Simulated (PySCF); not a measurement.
Steps of a relaxation of [Eu(HCS2)]2+

[Eu(HCS2)]2+ (singlet in the valence; each metal's 4f electrons, 6 of them, lie in its core potential, out of spins and levels). PySCF 2.14.0, RKS BP86, Eu lcecp-1-SVP with ECP52, S def2-SVP, C def2-SVP, H def2-SVP; non-relativistic Hamiltonian with scalar-relativistic core potentials where named; density fitting; no spin-orbit coupling. Origin of the start: template. Columns: position (Å) and force (eV/Å). Energies are counted from the last step; some of the 7 steps are shown. Forces carry noise of the integration grid, about 0.01 to 0.03 eV/Å.

Run from Python with OMP_NUM_THREADS=2. Where DIIS fails, smearing, a level shift and second-order steps follow.
It took 43 s on 2 threads of Intel(R) Xeon(R) Platinum 8259CL CPU @ 2.50GHz (Skylake/Cascade Lake) (shared host), from the converged density of the start.

```xyz
5
step 0  E = 0.636 eV
Eu    0.0000    0.0000   -0.8800     0.00    0.00    2.30
S     1.4750    0.0000    1.5994     0.72    0.00   -1.24
S    -1.4750    0.0000    1.5994    -0.72    0.00   -1.24
C     0.0000    0.0000    2.3994     0.00    0.00   -0.67
H     0.0000    0.0000    3.4893     0.00    0.00    0.84
```

```xyz
5
step 2  E = 0.095 eV
Eu    0.0000    0.0000   -0.6206     0.00    0.00    0.52
S     1.5408    0.0000    1.5166    -0.20    0.00    0.33
S    -1.5408    0.0000    1.5166     0.20    0.00    0.33
C     0.0000    0.0000    2.3279     0.00    0.00   -0.52
H     0.0000    0.0000    3.4669     0.00    0.00   -0.67
```

```xyz
5
step 4  E = 0.003 eV
Eu    0.0000    0.0000   -0.4925     0.00    0.00   -0.13
S     1.5803    0.0000    1.5386     0.02    0.00    0.19
S    -1.5803    0.0000    1.5386    -0.02    0.00    0.19
C     0.0000    0.0000    2.2521     0.00    0.00   -0.19
H     0.0000    0.0000    3.3706     0.00    0.00   -0.04
```

**Question.** Where does the relaxation end?

**Answer.** It converges at step 6 in C2v:
```xyz
5
step 6  E = 0
Eu    0.0000    0.0000   -0.4910
S     1.5844    0.0000    1.5481
S    -1.5844    0.0000    1.5481
C     0.0000    0.0000    2.2425
H     0.0000    0.0000    3.3596
```

**Question.** How did the contacts change?

**Answer.** 
| contact | start (Å) | end (Å) |
| --- | --- | --- |
| Eu1–S2 (HCS2) | 2.885 | 2.582 |


An lcecp potential fixes the number of 4f electrons, so in runs with it no electron can move into or out of that shell.
